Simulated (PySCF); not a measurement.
A mixed set of molecules.

All values: PBE0/def2-SVPD (PySCF) at GFN2-xTB geometries, gas phase, one conformer each. Core orbitals are frozen in the response; Δα² is half the sum of the squared differences of the principal polarisabilities.

Question: Rank by mean static polarisability, highest first.
A. `C[Si](C)(C)P[SiH3]`
B. `c1ccc2sncc2c1`
C. `N#C/C=C/c1cccs1`
D. `Cl[C@@H]1[C@H]2[C@H](Cl)[C@H]3[C@@H]1[C@@H]23`
E. `CC(C)O[SiH2]Cl`
F. `C=CCOCF`

Answer: A (17.84 Å³), C (17.31 Å³), B (15.07 Å³), D (13.10 Å³), E (11.71 Å³), F (8.36 Å³).

Question: Rank by HOMO energy, highest first.
A. `C1=CC=C2SN=CC2=C1`
B. `C[Si](C)(C)P[SiH3]`
C. `C=CCOCF`
D. `C=C(CC(=O)F)C(=O)F`
E. `CC(C)O[SiH2]Cl`

Answer: A (-6.80 eV), B (-6.94 eV), C (-7.84 eV), E (-8.27 eV), D (-9.04 eV).

Question: Rank by dipole moment, highest first.
A. `[CH2:1]=[C:2]([CH2:3][C:4](=[O:5])[F:6])[C:7](=[O:8])[F:9]` with C1–C2–C3–C4 56°, C2–C3–C4–O5 -5°, C1–C2–C7–O8 -178°
B. `C[Si](C)(C)P[SiH3]`
C. `[CH2:1]=[CH:2][CH2:3][O:4][CH2:5][F:6]` with C1–C2–C3–O4 -137°, C2–C3–O4–C5 178°, C3–O4–C5–F6 68°
D. `[N:1]#[C:2]/[CH:3]=[CH:4]/[c:5]1[cH:6][cH:7][cH:8][s:9]1` with C3–C4–C5–C6 0°
E. `[CH3:1][CH:2]([CH3:3])[O:4][SiH2:5][Cl:6]` with C1–C2–O4–Si5 -141°, C2–O4–Si5–Cl6 180°
F. 1,2-benzisothiazole, `c1ccc2sncc2c1`

Answer: D (5.72 D), A (2.96 D), F (2.73 D), E (2.50 D), C (1.63 D), B (1.39 D).

All values together:

```
                                       SMILES    formula  μ (D)  HOMO (eV)  LUMO (eV)  α (Å³)  Δα (Å³)  electrons  α per electron (Å³)
                              N#C/C=C/c1cccs1     C7H5NS   5.72      -6.89      -2.39   17.31    17.59         70                0.247
                                c1ccc2sncc2c1     C7H5NS   2.73      -6.80      -1.42   15.07    10.38         70                0.215
                           C=C(CC(=O)F)C(=O)F   C5H4F2O2   2.96      -9.04      -2.46    9.63     3.71         68                0.142
Cl[C@@H]1[C@H]2[C@H](Cl)[C@H]3[C@@H]1[C@@H]23    C6H6Cl2   1.62      -7.93       0.16   13.10     5.24         76                0.172
                               CC[C@@H](F)C=O     C4H7FO   1.52      -7.86      -1.31    7.85     2.10         48                0.164
                           C[Si](C)(C)P[SiH3]  C3H13PSi2   1.39      -6.94       0.25   17.84     4.57         74                0.241
                                      C=CCOCF     C4H7FO   1.63      -7.84      -0.03    8.36     3.97         48                0.174
                               CC(C)O[SiH2]Cl  C3H9ClOSi   2.50      -8.27       0.11   11.71     2.48         66                0.177
```

Conformers: `[N:1]#[C:2]/[CH:3]=[CH:4]/[c:5]1[cH:6][cH:7][cH:8][s:9]1` with C3–C4–C5–C6 0°; `[CH2:1]=[C:2]([CH2:3][C:4](=[O:5])[F:6])[C:7](=[O:8])[F:9]` with C1–C2–C3–C4 56°, C2–C3–C4–O5 -5°, C1–C2–C7–O8 -178°; `[CH3:1][CH2:2][C@@H:3]([F:4])[CH:5]=[O:6]` with C1–C2–C3–F4 66°, C2–C3–C5–O6 56°; `[CH2:1]=[CH:2][CH2:3][O:4][CH2:5][F:6]` with C1–C2–C3–O4 -137°, C2–C3–O4–C5 178°, C3–O4–C5–F6 68°; `[CH3:1][CH:2]([CH3:3])[O:4][SiH2:5][Cl:6]` with C1–C2–O4–Si5 -141°, C2–O4–Si5–Cl6 180°.

Q: How closely does the mean polarisability follow the number of electrons in this set?

A: The correlation coefficient is 0.78; α per electron runs from 0.142 to 0.247 Å³.

Run times: 8 timed runs behind this (TDDFT PBE0/def2-SVPD; inputs of 13 to 19 atoms) took 14 to 90 s of wall time each (median 49 s), on one thread of various Arm Neoverse and Intel Xeon processors (where recorded). Some hosts were shared with other jobs, which can slow a run.
